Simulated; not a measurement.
The numbers below are computed, except where a source is named.
Task: Level of theory: scalar-relativistic Kohn-Sham, LDA (Slater exchange, Perdew-Wang correlation), spin-unpolarised, spherical densities, finite nucleus; Fermi nuclear charge, rms radius of each element as measured or else 0.836 A^(1/3) + 0.57 fm (a radial shooting solver on a logarithmic mesh with Libxc functionals). Response by self-consistent Sternheimer equations with the Hartree and adiabatic LDA kernel, the relativistic mass of each level held fixed and spin-orbit coupling left out. For heavy and open-shell atoms this level of theory can miss by tens of per cent. Rank Rh, Tc+, Fm+, N2+, Th+, Re (NIST ground configurations) by static dipole polarisability, largest first.

Result: Th+ 81.94, Re 56.58, Rh 53.23, Fm+ 44.98, Tc+ 34.29, N2+ 2.519 bohr^3.

Cost: 6 timed runs behind this took 0.1 to 0.97 s of wall time each (median 0.62 s), on one thread (processor not recorded).
